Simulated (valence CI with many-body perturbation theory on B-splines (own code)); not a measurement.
Results of a calculation; reference values are marked as such.
## Ladder of approximations for Rg61+

Level of theory: configuration interaction combined with many-body perturbation theory (CI+MBPT): four valence electrons over a frozen Dirac-Fock core [Kr] 4d10, radial functions for each j: 8 s, 8 p, 9 d, 9 f, 6 g, 3 h, 2 i, with the one-electron correlation potential Σ1, the two-electron term Σ2, the three-electron term Σ3, Breit, model QED; selected CI, second order for the rest (own B-spline code, finite nucleus).

The last digits are not significant, and no measured levels were compared; by estimate large intervals hold to a few tenths of a per cent, small ones and those within an open d or f shell to about a per cent. Only levels of the ground parity were solved; by the run's estimate the other parity begins above the list, which can be wrong where configurations are misplaced. The start configuration was taken from a lighter ion of the sequence.

Each rung adds one term. CI alone is the Dirac-Coulomb CI over the frozen core; QED comes last and gives the full result, which names the levels. Energies are above (4f5/2^4) J=4 on the same rung, in cm⁻¹.

Levels are named by their leading jj configuration (3d3/2^4 stands for four electrons in 3d with j = 3/2), which in mixed levels can hold well under half, so a name can repeat and another be missing. Letters in brackets count levels of one name in rising energy.

| Level | CI alone | + Σ1 | + Σ2 | + Σ3 | + Breit | Full |
| --- | --- | --- | --- | --- | --- | --- |
| (4f5/2^4) J=2 | 57661 | 57691 | 53915 | 54847 | 58179 | 58169 |
| (4f5/2^4) J=0 | 189265 | 189445 | 181597 | 182389 | 189621 | 189647 |
| (4f5/2^3 4f7/2) J=5 [a] | 301451 | 303316 | 307393 | 307582 | 297501 | 298679 |
| (4f5/2^3 4f7/2) J=4 [a] | 333337 | 335199 | 337653 | 337963 | 329643 | 330801 |
| (4f5/2^3 4f7/2) J=1 [a] | 346379 | 348267 | 349436 | 350531 | 345624 | 346794 |
| (4f5/2^3 4f7/2) J=6 [a] | 362247 | 364196 | 367246 | 367287 | 351852 | 353053 |
| (4f5/2^3 4f7/2) J=7 | 371812 | 373739 | 376353 | 376318 | 358134 | 359315 |
| (4f5/2^3 4f7/2) J=3 [a] | 365418 | 367322 | 368676 | 369351 | 361293 | 362461 |
| (4f5/2^3 4f7/2) J=8 | 378900 | 380818 | 383463 | 383760 | 362356 | 363528 |
| (4f5/2^3 4f7/2) J=2 [a] | 369411 | 371317 | 371420 | 372190 | 365678 | 366847 |
| (4f5/2^3 4f7/2) J=3 [b] | 377516 | 379433 | 378748 | 379904 | 374035 | 375208 |
| (4f5/2^3 4f7/2) J=2 [b] | 394679 | 396635 | 397094 | 396696 | 389664 | 390856 |
| (4f5/2^3 4f7/2) J=5 [b] | 421801 | 423780 | 423135 | 423488 | 411414 | 412605 |
| (4f5/2^3 4f7/2) J=4 [b] | 456234 | 458234 | 454653 | 456992 | 446915 | 448103 |
| (4f5/2^3 4f7/2) J=1 [b] | 478964 | 480995 | 476608 | 477779 | 475975 | 477175 |
| (4f5/2^3 4f7/2) J=6 [b] | 520010 | 522103 | 518182 | 519157 | 505767 | 506983 |
| (4f5/2^3 4f7/2) J=4 [c] | 516634 | 518785 | 514738 | 515455 | 506742 | 508002 |
| (4f5/2^3 4f7/2) J=3 [c] | 550523 | 552691 | 545988 | 547665 | 541301 | 542552 |
| (4f5/2^3 4f7/2) J=5 [c] | 554084 | 556305 | 550575 | 551577 | 541427 | 542712 |

Q: How does the ionisation energy move along the ladder, and which term matters most?

A: CI alone 3914.3, + Σ1 3918.3, + Σ2 3930.2, + Σ3 3930.3, + Breit 3927.7, + QED 3928.1 eV. The largest step is Σ2, 11.9 eV.

Timing: the calculation behind this took 3.9 min on one thread of Arm Neoverse V1. The host was shared with other jobs, which can slow a run.
